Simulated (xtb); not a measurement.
C5H15BN3, charge -1, singlet, from a rough starting geometry (a state made from the parent by changing its charge); xtb 6.7.1 with GFN2-xTB.

Here is a job for xtb.
```
$ xtb mol.xyz --gfn 2 --chrg -1 --opt vtight --json

# file mol.xyz
24

C      0.60385387    -2.12385363    -1.77799043
N     -0.32911357    -1.27390826    -1.09270613
B     -0.14137442    -0.14413304    -0.26099941
N     -1.36250058     0.57578021     0.09446351
C     -1.63806171     0.87052887     1.50132470
C     -2.60604539     0.40053383    -0.64555546
N      1.04726702     0.28866782     0.45473362
C      2.21025658    -0.55547828     0.61731009
C      1.42351839     1.66776744     0.47563811
H      0.78528286    -3.05794049    -1.14012380
H      0.31268718    -2.46354756    -2.74588991
H      1.64541695    -1.66847547    -1.93884139
H     -2.27238902     0.00980660     1.93560420
H     -2.19132596     1.77807614     1.63617667
H     -0.69033049     0.90866466     2.08030151
H     -3.20757289     1.32793126    -0.58697164
H     -3.08942536    -0.50189794    -0.27280013
H     -2.30379075     0.15006255    -1.71071105
H      3.03985615    -0.34740681    -0.08937457
H      2.67494399    -0.36173143     1.63595871
H      1.95858202    -1.55380457     0.59095592
H      0.45002928     2.21166795     0.24169278
H      1.73628187     2.00314364     1.44731173
H      2.15292070     1.97374343    -0.30613989
```

The log (banner, timings and long lists left out):

```
   ID    Z sym.   atoms
    1    6 C      1, 5, 6, 8, 9
    2    7 N      2, 4, 7
    3    5 B      3
    4    1 H      10-24

           -------------------------------------------------
          |                Calculation Setup                |
           -------------------------------------------------

           -------------------------------------------------
          |                 G F N 2 - x T B                 |
           -------------------------------------------------

          ...................................................
          :                      SETUP                      :
          :.................................................:
          :  # basis functions                  51          :
          :  # atomic orbitals                  51          :
          :  # shells                           33          :
          :  # electrons                        54          :
          :  max. iterations                   250          :
          :  Hamiltonian                  GFN2-xTB          :
          :  restarted?                      false          :
          :  GBSA solvation                  false          :
          :  PC potential                    false          :
          :  electronic temp.          300.0000000     K    :
          :  accuracy                    1.0000000          :
          :  -> integral cutoff          0.2500000E+02      :
          :  -> integral neglect         0.1000000E-07      :
          :  -> SCF convergence          0.1000000E-05 Eh   :
          :  -> wf. convergence          0.1000000E-03 e    :
          :  Broyden damping             0.4000000          :
          :  net charge                         -1          :
          :  unpaired electrons                  0          :
          ...................................................

 iter      E             dE          RMSdq      gap      omega  full diag
   1    -28.6372404 -0.286372E+02  0.497E+00    7.02       0.0  T
   2    -28.8110974 -0.173857E+00  0.332E+00    4.16       1.0  T
   3    -28.8283943 -0.172969E-01  0.169E+00    5.63       1.0  T
   4    -28.8382478 -0.985345E-02  0.940E-01    4.41       1.0  T
   5    -28.8598681 -0.216204E-01  0.171E-01    4.92       1.0  T
   6    -28.8595906  0.277486E-03  0.108E-01    4.99       1.0  T
   7    -28.8598663 -0.275717E-03  0.326E-02    4.90       1.0  T
   8    -28.8599045 -0.381199E-04  0.640E-03    4.92       3.2  T
   9    -28.8599048 -0.329670E-06  0.159E-03    4.92      12.8  T
  10    -28.8599048 -0.478070E-07  0.310E-04    4.93      65.9  T
  11    -28.8599048 -0.483539E-09  0.117E-04    4.93     174.3  T

   *** convergence criteria satisfied after 11 iterations ***

         :::::::::::::::::::::::::::::::::::::::::::::::::::::
         ::                     SUMMARY                     ::
         :::::::::::::::::::::::::::::::::::::::::::::::::::::
         :: total energy             -28.528802976232 Eh    ::
         :: gradient norm              0.161469365125 Eh/a0 ::
         :: HOMO-LUMO gap              4.925171801366 eV    ::
         ::.................................................::
         :: SCC energy               -28.859740746266 Eh    ::
         :: -> isotropic ES            0.181676108927 Eh    ::
         :: -> anisotropic ES          0.026169967662 Eh    ::
         :: -> anisotropic XC          0.021445478562 Eh    ::
         :: -> dispersion             -0.019088037082 Eh    ::
         :: repulsion energy           0.330937770034 Eh    ::
         :: add. restraining           0.000000000000 Eh    ::
         :: total charge              -1.000000000000 e     ::
         :::::::::::::::::::::::::::::::::::::::::::::::::::::

      -----------------------------------------------------------
     |                   =====================                   |
     |                        A N C O P T                        |
     |                   =====================                   |
     |               Approximate Normal Coordinate               |
     |                Rational Function Optimizer                |
      -----------------------------------------------------------
      -----------------------------------------------------------
     |                   =====================                   |
     |                        A N C O P T                        |
     |                   =====================                   |
     |               Approximate Normal Coordinate               |
     |                Rational Function Optimizer                |
      -----------------------------------------------------------

          ...................................................
          :                      SETUP                      :
          :.................................................:
          :   optimization level         verytight          :
          :   max. optcycles                   480          :
          :   ANC micro-cycles                  20          :
          :   degrees of freedom                66          :
          :.................................................:
          :   RF solver                   davidson          :
          :   write xtbopt.log                true          :
          :   linear?                        false          :
          :   energy convergence         0.1000000E-06 Eh   :
          :   grad. convergence          0.2000000E-03 Eh/α :
          :   maxmium RF displ.          1.0000000          :
          :   Hlow (freq-cutoff)         0.1000000E-01      :
          :   Hmax (freq-cutoff)         5.0000000          :
          :   S6 in model hess.         20.0000000          :
          ...................................................

generating ANC from exact Hessian ...
Using Lindh-Hessian (1995)
 Shifting diagonal of input Hessian by    8.8922136891224999E-003
 Lowest  eigenvalues of input Hessian
[...]
 * total energy  :   -28.5533656 Eh     change       -0.3192499E-05 Eh
 * total energy  :   -28.5533688 Eh     change       -0.3152874E-05 Eh
 * total energy  :   -28.5533716 Eh     change       -0.2842734E-05 Eh
 * total energy  :   -28.5533740 Eh     change       -0.2359145E-05 Eh
 * total energy  :   -28.5533759 Eh     change       -0.1899773E-05 Eh
 * total energy  :   -28.5533774 Eh     change       -0.1571194E-05 Eh
 * total energy  :   -28.5533789 Eh     change       -0.1489049E-05 Eh
 * total energy  :   -28.5533804 Eh     change       -0.1458184E-05 Eh
 * total energy  :   -28.5533819 Eh     change       -0.1494702E-05 Eh
 * total energy  :   -28.5533834 Eh     change       -0.1535504E-05 Eh
 * total energy  :   -28.5533849 Eh     change       -0.1501734E-05 Eh
 * total energy  :   -28.5533849 Eh     change       -0.8488421E-08 Eh
   *** GEOMETRY OPTIMIZATION CONVERGED AFTER 44 ITERATIONS ***
         :: total energy             -28.553384922923 Eh    ::
[...]
        21        2.0000           -0.2687967              -7.3143
        22        2.0000           -0.2357281              -6.4145
        23        2.0000           -0.2158923              -5.8747
        24        2.0000           -0.1755933              -4.7781
        25        2.0000           -0.1489140              -4.0522
        26        2.0000           -0.1103273              -3.0022
        27        2.0000           -0.0985018              -2.6804 (HOMO)
        28                          0.1005913               2.7372 (LUMO)
        29                          0.2278762               6.2008
        30                          0.2597770               7.0689
        31                          0.2735196               7.4428
        32                          0.2827161               7.6931
        33                          0.2874697               7.8224
        34                          0.2918999               7.9430
        35                          0.3141377               8.5481
        36                          0.3194102               8.6916
        37                          0.3266911               8.8897
        38                          0.3314101               9.0181
       ...                                ...                  ...
        51                          0.8819464              23.9990
      -------------------------------------------------------------
                  HL-Gap            0.1990931 Eh            5.4176 eV
             Fermi-level            0.0010447 Eh            0.0284 eV

     #   Z          covCN         q      C6AA      α(0)
     1   6 C        3.678     0.056    19.843     6.381
     2   7 N        1.750    -0.539    35.581     8.829
     3   5 B        2.530     0.299    18.246     7.380
     4   7 N        2.655    -0.265    26.874     7.699
     5   6 C        3.700    -0.002    20.769     6.517
     6   6 C        3.703    -0.010    20.906     6.537
     7   7 N        2.650    -0.303    27.796     7.830
     8   6 C        3.703     0.019    20.413     6.460
     9   6 C        3.704     0.012    20.522     6.477
    10   1 H        0.921    -0.056     4.238     3.219
    11   1 H        0.921    -0.048     4.033     3.141
    12   1 H        0.920    -0.065     4.480     3.310
    13   1 H        0.921    -0.027     3.573     2.956
    14   1 H        0.922    -0.024     3.517     2.933
    15   1 H        0.925     0.032     2.554     2.499
    16   1 H        0.922    -0.024     3.514     2.932
    17   1 H        0.922    -0.023     3.490     2.922
    18   1 H        0.925     0.051     2.307     2.375
    19   1 H        0.921    -0.029     3.609     2.971
    20   1 H        0.922    -0.032     3.675     2.998
    21   1 H        0.925     0.017     2.776     2.606
    22   1 H        0.925     0.020     2.729     2.584
    23   1 H        0.922    -0.029     3.608     2.971
    24   1 H        0.921    -0.032     3.687     3.003

 Mol. C6AA /au·bohr⁶  :       5033.979277
 Mol. C8AA /au·bohr⁸  :     103476.098694
 Mol. α(0) /au        :        107.530189

Wiberg/Mayer (AO) data.
largest (>0.10) Wiberg bond orders for each atom

 ---------------------------------------------------------------------------
     #   Z sym  total        # sym  WBO       # sym  WBO       # sym  WBO
 ---------------------------------------------------------------------------
     1   6 C    3.992 --     2 N    1.081    11 H    0.970    10 H    0.964
                            12 H    0.958
     2   7 N    2.898 --     3 B    1.629     1 C    1.081
     3   5 B    3.512 --     2 N    1.629     4 N    0.942     7 N    0.845
     4   7 N    3.185 --     5 C    1.047     6 C    1.044     3 B    0.942
     5   6 C    3.997 --     4 N    1.047    15 H    0.980    14 H    0.973
                            13 H    0.967
     6   6 C    3.994 --     4 N    1.044    18 H    0.978    16 H    0.974
                            17 H    0.969
     7   7 N    3.097 --     8 C    1.050     9 C    1.046     3 B    0.845
     8   6 C    3.998 --     7 N    1.050    21 H    0.985    20 H    0.971
                            19 H    0.965
     9   6 C    3.998 --     7 N    1.046    22 H    0.984    23 H    0.972
                            24 H    0.965
    10   1 H    0.996 --     1 C    0.964
    11   1 H    0.998 --     1 C    0.970
    12   1 H    0.996 --     1 C    0.958
    13   1 H    0.999 --     5 C    0.967
    14   1 H    0.999 --     5 C    0.973
    15   1 H    0.999 --     5 C    0.980
    16   1 H    0.999 --     6 C    0.974
    17   1 H    0.999 --     6 C    0.969
    18   1 H    0.997 --     6 C    0.978
    19   1 H    0.999 --     8 C    0.965
    20   1 H    0.999 --     8 C    0.971
    21   1 H    1.000 --     8 C    0.985
    22   1 H    1.000 --     9 C    0.984
    23   1 H    0.999 --     9 C    0.972
    24   1 H    0.999 --     9 C    0.965
 ---------------------------------------------------------------------------

Topologies differ in total number of bonds
Writing topology from bond orders to xtbtopo.mol

molecular dipole:
                 x           y           z       tot (Debye)
 q only:       -0.044       0.917       0.932
   full:        0.425       1.048       1.139       4.080
molecular quadrupole (traceless):
                xx          xy          yy          xz          yz          zz
 q only:       -2.294       1.243       1.124       0.881      -7.193       1.170
  q+dip:       -0.283       0.144       0.445      -1.559      -6.909      -0.162
   full:       -0.181      -0.052       0.513      -1.481      -7.398      -0.332

optimized geometry written to: xtbopt.xyz

           -------------------------------------------------
          | TOTAL ENERGY              -28.553384922923 Eh   |
          | GRADIENT NORM               0.000059575181 Eh/α |
          | HOMO-LUMO GAP               5.417598593348 eV   |
           -------------------------------------------------
```
